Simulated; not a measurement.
Ionisation ladder of radon, from Rn XXIII to Rn XLIV. Each ion is in the ground configuration listed by NIST, and IE = E(next ion) - E(this ion). Method: scalar-relativistic Kohn-Sham, BLYP, spin-polarised, spherical densities, finite nucleus; open shells are filled with parallel spins first (spin-orbit coupling, left out, can overturn this in heavy ions); Fermi nuclear charge, rms radius 5.6915 fm; computed with a radial shooting solver on a logarithmic mesh with Libxc functionals.

| species | configuration | E (hartree) | IE, Delta-SCF (eV) | IE, NIST (eV) | kind | error (eV) |
|---|---|---|---|---|---|---|
| Rn XXIII | [Kr] 4d10 4f14 5s2 5p2 | -23361.0884 | 603.87 | 640 | theory | -36.1 |
| Rn XXIV | [Kr] 4d10 4f14 5s2 5p1 | -23338.8965 | 632.40 | 680 | theory | -47.6 |
| Rn XXV | [Kr] 4d10 4f14 5s2 | -23315.6562 | 750.91 | 760 | theory | -9.1 |
| Rn XXVI | [Kr] 4d10 4f14 5s1 | -23288.0607 | 784.93 | 800 | theory | -15.1 |
| Rn XXVII | [Kr] 4d10 4f14 | -23259.2149 | 902.44 | 850 | theory | +52.4 |
| Rn XXVIII | [Kr] 4d10 4f13 | -23226.0507 | 956.54 | 920 | theory | +36.5 |
| Rn XXIX | [Kr] 4d10 4f12 | -23190.8984 | 1011.7 | 980 | theory | +31.7 |
| Rn XXX | [Kr] 4d10 4f11 | -23153.7187 | 1067.9 | 1050 | theory | +17.9 |
| Rn XXXI | [Kr] 4d10 4f10 | -23114.4730 | 1125.2 | 1110 | theory | +15.2 |
| Rn XXXII | [Kr] 4d10 4f9 | -23073.1240 | 1183.4 | 1180 | theory | +3.4 |
| Rn XXXIII | [Kr] 4d10 4f8 | -23029.6349 | 1242.6 | 1250 | theory | -7.4 |
| Rn XXXIV | [Kr] 4d10 4f7 | -22983.9702 | 1317.7 | 1310 | theory | +7.7 |
| Rn XXXV | [Kr] 4d10 4f6 | -22935.5469 | 1379.8 | 1390 | theory | -10.2 |
| Rn XXXVI | [Kr] 4d10 4f5 | -22884.8397 | 1442.9 | 1460 | theory | -17.1 |
| Rn XXXVII | [Kr] 4d10 4f4 | -22831.8125 | 1507.0 | 1520 | theory | -13.0 |
| Rn XXXVIII | [Kr] 4d10 4f3 | -22776.4302 | 1572.1 | 1590 | theory | -17.9 |
| Rn XXXIX | [Kr] 4d10 4f2 | -22718.6582 | 1638.0 | 1660 | theory | -22.0 |
| Rn XL | [Kr] 4d10 4f1 | -22658.4631 | 1704.8 | 1720 | theory | -15.2 |
| Rn XLI | [Kr] 4d10 | -22595.8121 | 2049.3 | 2033 | theory | +16.3 |
| Rn XLII | [Kr] 4d9 | -22520.5016 | 2112.6 | 2094 | theory | +18.6 |
| Rn XLIII | [Kr] 4d8 | -22442.8659 | 2176.2 | 2158 | theory | +18.2 |
| Rn XLIV | [Kr] 4d7 | -22362.8907 | 2240.2 | 2227 | theory | +13.2 |

Reference values: NIST Atomic Spectra Database (exp. = measured, semi-emp. = semi-empirical, theory = theoretical value adopted there). The ionisation energy per charge of the ion left behind rises most, in proportion, at Rn XLI ([Kr] 4d10), from 42.620 to 49.983 eV. Open shells are spherical and high-spin; term and fine-structure splittings are not resolved. Spin-orbit splitting is averaged out at the scalar-relativistic level.

Cost: 23 timed runs behind this needed 0.18 to 0.24 s of wall time each (median 0.2 s), on one thread (processor not recorded).
